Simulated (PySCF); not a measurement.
The multiplicity was assumed; other spin states weren't computed.

B3LYP has the VWN-RPA correlation part, as in Gaussian. Delta-SCF ions had no search for a lower state. Excitations are Tamm–Dancoff values on a coarser integration grid. The basis has no diffuse functions, so Rydberg states are missing or too high.

Cartesian coordinates (Å):
```xyz
4

Zn     1.1589     0.0044     0.0060
O     -0.0056     1.4740     0.0008
Zn    -1.1588    -0.0045    -0.0060
O      0.0057    -1.4740    -0.0007
```
Charge 0, multiplicity 1.

What is the computed dipole moment, S1 excitation (TDA), T1 excitation (TDA), LUMO, S1–T1 gap (TDA), vertical ionisation energy (Delta-SCF), HOMO and total energy (B3LYP-D3(BJ)/def2-SVP // PBE0-D3(BJ)/def2-SVP in PySCF)?


The dipole moment is 0.00 D. The S1 excitation (TDA) is 1.33 eV and the T1 excitation (TDA) comes out as 0.95 eV. The LUMO comes out as -3.36 eV, the S1–T1 gap (TDA) is 0.38 eV and the vertical ionisation energy (Delta-SCF) comes out as 8.24 eV. The HOMO is -5.81 eV and the total energy comes out as -3708.6241 Ha.
